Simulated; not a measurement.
The numbers below are computed, except where a source is named.
Isoelectronic series with 58 electrons, all held in the configuration [Kr] 4d10 4f12, which need not be the ground one along the series. Code: a radial shooting solver on a logarithmic mesh with Libxc functionals. Model: scalar-relativistic Kohn-Sham, PBEsol, spin-polarised, spherical densities, finite nucleus; open shells are filled with parallel spins first (spin-orbit coupling, left out, can overturn this in heavy ions); Fermi nuclear charge, rms radius of each element as measured or else 0.836 A^(1/3) + 0.57 fm. Total energies (hartree) and orbital eigenvalues (eV):

ion    E (hartree)    4f down      4f up    4d down
Np35+  -28123.4179  -1464.618  -1468.619  -1825.619
Md43+  -34558.7061  -2117.795  -2122.443  -2549.188
Mt51+  -41957.6925  -2881.683  -2886.970  -3389.730
Ts59+  -50503.3039  -3755.993  -3761.917  -4348.563

Time and hardware: 4 timed runs behind this needed 0.19 to 0.22 s of wall time each, on one thread (processor not recorded).
